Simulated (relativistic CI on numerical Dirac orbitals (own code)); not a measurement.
Computed by Dirac-Coulomb-Breit CI, separate exchange-only KLI orbitals for each configuration, model QED, unscaled Slater integrals (own radial code, finite nucleus).

Configuration list (outside the closed core 1s2): 2s², 2s2p, 2p², 2p3s, 2p3p, 2s3s, 2s3p, 2s3d, 2s4s, 2s4p, 2s4d, 2s4f, 2s5s, 2s5p, 3s², 2s5d, 2s5f, 2s5g, 3s3p, 3p². Levels of other configurations are missing.

At this charge energies of transitions that change n are usually good to better than 1 %, and those within a shell (Δn = 0) to a few per cent.

Outline of the computed level scheme of Lr C. Lowest level of each configuration: 2s² ¹S0 at 0.0 eV; 2s2p ³P°0 at 312.6 eV; 2p² ³P0 at 856.7 eV; 2s3s ³S1 at 24950.3 eV; 2s3p ³P°1 at 25083.5 eV; 2p3s ³P°0 at 25322.1 eV; 2p3p ³D1 at 25392.3 eV; 2s3d ³D1 at 27305.9 eV; 2s4s ³S1 at 33306.9 eV.

Some strong electric-dipole decays among the lowest 33 levels: 2s3d ³D2 → 2s2p ³P°1 (7.1e+15 s⁻¹); 2s3d ³D3 → 2s2p ³P°2 (6.5e+15 s⁻¹); 2s3d ¹D2 → 2s2p ¹P°1 (5.8e+15 s⁻¹); 2s3d ³D1 → 2s2p ³P°0 (4.6e+15 s⁻¹); 2p3p ³P0 → 2s2p ³P°1 (3.9e+15 s⁻¹); 2p3p ³P1 → 2s2p ³P°2 (3.1e+15 s⁻¹); 2p3p ³D1 → 2s2p ³P°1 (2.5e+15 s⁻¹); 2s3p ³P°1 → 2s² ¹S0 (2.4e+15 s⁻¹).

LS names give the leading component of a level, which can be under half, so a name can repeat, a term be missing and a line seem to break the LS rules.

Timing: the run behind this took 2 s of wall time on one thread (processor not recorded).
